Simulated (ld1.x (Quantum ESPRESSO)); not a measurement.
**What one change does to a pseudopotential (thorium (Th), TM)**

ld1.x (Quantum ESPRESSO) 7.5 input, shortened:

```
&input
   title='Th', zed=90., rel=1, dft='PBESOL', iswitch=3,
   config='[Rn] 5f0 6d1 7s0 7p0'
 /
 &inputp
   pseudotype=2, tm=.true., lloc=-2, rcloc=1.85,
   nlcc=.true., new_core_ps=.true.
 /
4
7S  1  0   0.00   0.00  3.25  3.25  0.0
7P  2  1   0.00   0.00  4.05  4.05  0.0
6D  3  2   1.00   0.00  2.80  2.80  0.0
5F  4  3   0.00   0.00  2.10  2.10  0.0
 &test
   configts(1)='5f0 6d1 7s0 7p0'
 /
```

Change: wave 7p (bound): rc 4.05 bohr becomes 7p (bound): rc 5.90 bohr.

Cutoffs: the cutoffs (Ry, on a coarse ladder) from which the occupation-weighted sum of valence levels, in a spherical-Bessel basis at the reference potential, stays within 10 and 1 mRy of its value at 400 Ry; they do not see the model core or the augmentation charge, which bear on the density cutoff. Errors are all-electron minus pseudo energies relative to the spin-unpolarised reference configuration.

How do hardness, ghosts and transferability respond?

Both files are so soft that the ladder of cutoffs tells neither apart; both files keep a bound ghost (p, s); of the 7 tests that both files solve, the error grows in 2 and shrinks in 0 by more than 15 % and 0.3 meV (median size 119.5 → 119.5 meV).

| quantity | base | changed |
| --- | --- | --- |
| cutoff, loose | 8 Ry | 8 Ry |
| cutoff, tight | 10 Ry | 10 Ry |
| bound ghosts | s, p | s, p |
| error for 5f0 6d2 7s2 7p0, meV [ΔE -37.94 eV] | -142 | -142 |
| error for 5f0 6d2 7s1 7p0, meV [ΔE -31.01 eV] | -150 | -150 |
| error for 5f0 6d2 7s0 7p0, meV [ΔE -18.81 eV] | -119 | -120 |
| error for 5f0 6d1 7s2 7p0, meV [ΔE -31.72 eV] | -47 | -47 |
| error for 5f1 6d1 7s2 7p0, meV [ΔE -37.77 eV] | -654 | -654 |
| error for 5f0 6d2 7s1 7p1, meV [ΔE -34.64 eV] | -70 | -111 |
| error for 5f0 6d2 7s0 7p2, meV [ΔE -31.18 eV] | -2.1 | -80 |

Base: The cutoffs count occupied waves only; the empty 5f level needs 60 Ry at the loose tolerance. Changed file: The cutoffs count occupied waves only; the empty 5f level needs 60 Ry at the loose tolerance. A true bound ghost makes a file unfit for plane-wave use even where its test errors are small: the radial tests pick states by their node count and pass the ghost by.

Time and hardware: of two timed runs behind this, the shorter took 2.3 s of wall time and the longer 2.4 s, on one thread (processor not recorded).
